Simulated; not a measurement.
Reactions of H₈N₂O₂Si₂ (`N[Si](N)(O)O[SiH3]`).

Program: an electronic-structure code. Geometries: PBE0-D4/def2-TZVP. ΔE: electronic, gas phase. CCSD(T)/CBS is the MP2 limit (def2-TZVPP, def2-QZVPP) plus CCSD(T) − MP2 in def2-TZVPP, frozen cores. This one scheme is used for every species. DFT in def2-TZVPP. Elements past krypton have def2 core potentials. For Br, Ga, I outer-core shells are correlated without core-valence functions, which leaves a few kJ/mol of doubt a bond. Scalar relativity is left out up to krypton. One conformer a species, not always the lowest.

| reaction | r2SCAN-D4 (eV) | CCSD(T)/CBS(def2) (eV) |
| --- | --- | --- |
| `N[Si](N)(O)O[SiH3]` + `[AlH2][I]` → `N[SiH](N)O[SiH3]` + `[OH][AlH][I]` | -0.27 | -0.26 |
| `N[Si](N)(O)O[SiH3]` + `B[SiH2]N` → `B[SiH2]N[SiH3]` + `N[Si](N)(O)O` | 0.54 | 0.53 |
| `N[Si](N)(O)O[SiH3]` + `OB(O)[SiH3]` → `OB([SiH3])O[SiH3]` + `N[Si](N)(O)O` | 0.07 | 0.06 |
| `N[Si](N)(O)O[SiH3]` + `O[SiH](Br)O[SiH3]` → `[SiH3]O[SiH](Br)O[SiH3]` + `N[Si](N)(O)O` | 0.03 | 0.01 |
| `N[Si](N)(O)O[SiH3]` + `CS[Si]O` → `CS[Si]O[SiH3]` + `N[Si](N)(O)O` | 0.16 | 0.15 |
| `N[Si](N)(O)O[SiH3]` + `[OH][Ga]([Cl])[Cl]` → `[SiH3][O][Ga]([Cl])[Cl]` + `N[Si](N)(O)O` | 0.11 | 0.09 |
| `N[Si](N)(O)O[SiH3]` + `N[SiH2]S` → `N[SiH2]S[SiH3]` + `N[Si](N)(O)O` | 0.40 | 0.43 |

Largest T1 diagnostic: 0.014, for `CS[Si]O[SiH3]`.

Wall-clock times of runs on species here (4 to 14 atoms): PBE0-D4/def2-TZVPP single point (17 runs), 0.6 to 6 s each on 2 to 4 threads, plus one NVIDIA H100 GPU for 3 of the runs; PBE0-D4/def2-TZVP vibrational analysis (11 runs), 4.3 s to 3 min each on 2 to 4 threads. They ran on various AMD EPYC, Arm Neoverse and Intel Xeon processors (where recorded). Some hosts and some GPUs were shared, and the program was a development build.
